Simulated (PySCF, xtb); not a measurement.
Al(F)2(OH)(SH2) (AlF2H3OS), SMILES S.[F][Al]([F])[OH] (of its parts, which are bonded in the computed structure), neutral, multiplicity 1. One conformer was computed; it need not be the lowest.

Harmonic wavenumbers (cm⁻¹) from GFN2-xTB (xtb 6.7.1) at its own minimum, in rising order: 48, 122, 128, 199, 204, 216, 273, 304, 376, 415, 421, 628, 831, 895, 1122, 2413, 2418, 3820.

What does PySCF with PBE0-D3(BJ)/def2-SVP give at its own minimum? (The exact figures need the calculation; the answer reports its results.)

80, 111, 121, 162, 223, 241, 256, 333, 446, 494, 601, 691, 924, 928, 1180, 2692, 2720, 3990. Paired by order, the mean absolute difference is 84 cm⁻¹ and the zero-point energies are 21.2 and 23.2 kcal/mol.
